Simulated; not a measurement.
Program: an electronic-structure code. Geometries: PBE0-D4/def2-TZVP. ΔE: electronic, gas phase. CCSD(T)/CBS adds triple-zeta CCSD(T) − MP2 to the extrapolated MP2 energy (def2 sets, frozen cores). Functionals use def2-TZVPP. B3LYP here is the variant with VWN-RPA as its local correlation; programs differ in this. Scalar relativity is left out up to krypton. One conformer a species, not always the lowest. Close contacts that the SMILES don't draw, and that count in the energies: Cl···Zn 2.90 Å in `[CH3][Zn][S][Si](Cl)(Cl)Cl`.

`[CH3][Zn][SiH2]N` + `C=CS[Si](Cl)(Cl)Cl` → `[CH3][Zn][S][Si](Cl)(Cl)Cl` + `C=C[SiH2]N`  (redistribution)

```
                     species  B3LYP energy (Eh)
          `[CH3][Zn][SiH2]N`        -2166.10773
        `C=CS[Si](Cl)(Cl)Cl`        -2146.63443
`[CH3][Zn][S][Si](Cl)(Cl)Cl`        -3888.03505
                `C=C[SiH2]N`         -424.76684
```

Task: Work out ΔE.

Result: ΔE = (-3888.03505) + (-424.76684) − (-2166.10773) − (-2146.63443) = -0.05973 Eh = -37.5 kcal/mol. CCSD(T)/CBS gives -41.3 kcal/mol.

Largest T1 diagnostic among the species: 0.013.

In def2-TZVPP, CCSD(T) changes the Hartree–Fock value by +5.4 kcal/mol (the triples alone add +0.7 kcal/mol) and MP2 changes it by +4.2 kcal/mol. From PBE to PBE0 (25 % exact exchange), in def2-TZVPP and without D4, ΔE moves by −3.3 kcal/mol.

Wall-clock times of runs on species here: PBE0-D4/def2-TZVP vibrational analysis (3 runs), 2.1 to 5.3 min each. They ran on 2 to 4 threads of AMD EPYC 7R13 or Arm Neoverse V2 (where recorded), plus one NVIDIA H100 GPU for one of the runs. Some shared hosts and GPUs; development build.
